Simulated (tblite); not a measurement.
Species: CH12OSi4.
Bonds: C1–Si2, Si2–Si3, Si2–Si4, Si2–Si5, Si5–O6. Hydrogens: H7, H8, H9 on C1; H10, H11, H12 on Si3; H13, H14, H15 on Si4; H16, H17 on Si5; H18 on O6.

Computed with GFN2-xTB (tblite), gas phase: L-BFGS steps from a force-field or distance-geometry start until the largest atomic force falls under 0.01 eV/Å.

Geometry at step 126:
```
atom  x, y, z in Å
C1     -0.2179   -1.2771    1.5800
Si2    -0.2200   -0.0460    0.0925
Si3     0.1037   -1.3681   -1.8183
Si4    -2.3068    1.0070    0.1442
Si5     1.5456    1.4485    0.3838
O6      2.6462    0.6952   -0.5780
H7     -0.9927   -2.0335    1.4692
H8     -0.3971   -0.7902    2.5361
H9      0.7377   -1.7914    1.6518
H10    -0.9280   -2.3928   -2.0237
H11     1.3647   -2.1088   -1.8676
H12     0.0680   -0.5350   -3.0285
H13    -2.5708    1.7852    1.3569
H14    -2.4860    1.9438   -0.9725
H15    -3.4092    0.0444    0.0488
H16     2.1371    1.6004    1.7342
H17     1.3643    2.8382   -0.0914
H18     3.5523    0.9867   -0.6290
```

Task: Give the atomic forces at this geometry.

Result: 
```
atom  Fx (eV/Å)  Fy (eV/Å)  Fz (eV/Å)
  C1     -0.013      0.003      0.001
 Si2     -0.014     -0.028      0.050
 Si3     -0.019      0.045     -0.091
 Si4     -0.011     -0.007     -0.079
 Si5      0.203     -0.035      0.009
  O6     -0.172      0.134      0.190
  H7      0.050      0.013     -0.053
  H8      0.039      0.080     -0.050
  H9     -0.031     -0.023      0.021
 H10     -0.048     -0.002      0.035
 H11      0.054      0.000      0.029
 H12      0.008     -0.012      0.031
 H13      0.000      0.012      0.036
 H14      0.002     -0.038      0.035
 H15      0.006      0.022      0.000
 H16     -0.062     -0.023     -0.166
 H17      0.017     -0.167      0.035
 H18     -0.010      0.026     -0.031
```

The largest, 0.29 eV/Å, acts on O6; the rms over all components is 0.067 eV/Å. The forces sum to zero within rounding, as they must for an isolated molecule in no field.

Task: Give the force on O6 in Eh/bohr and in nN.

Result: 0.289 eV/Å ÷ 51.422 = 0.00562 Eh/bohr, and 0.289 eV/Å × 1.602 = 0.46 nN.

Task: How far is this geometry from the end of the optimisation?

Result: 0.067 eV above it, and 0.915 Å rms away after alignment. The bonds farthest from their final lengths, with half the difference of the two atoms' forces along the bond (positive lengthens):

| bond | now (Å) | final (Å) | force along bond (eV/Å) |
| --- | --- | --- | --- |
| Si5–H16 | 1.482 | 1.472 | -0.13 |
| Si2–Si5 | 2.331 | 2.322 | +0.08 |
| Si5–O6 | 1.644 | 1.635 | -0.22 |
| C1–Si2 | 1.931 | 1.923 | -0.03 |
| Si5–H17 | 1.480 | 1.472 | -0.05 |
| Si2–Si4 | 2.338 | 2.345 | 0.00 |

The angle farthest from its final value is Si2–Si3–H11, 115.6° against 113.8°.

The cost below is that of the whole relaxation. Hardware: Arm Neoverse V1, one thread, shared host with 32 logical CPUs at a one-minute load of 22. Cost: 2.3 s of wall time.
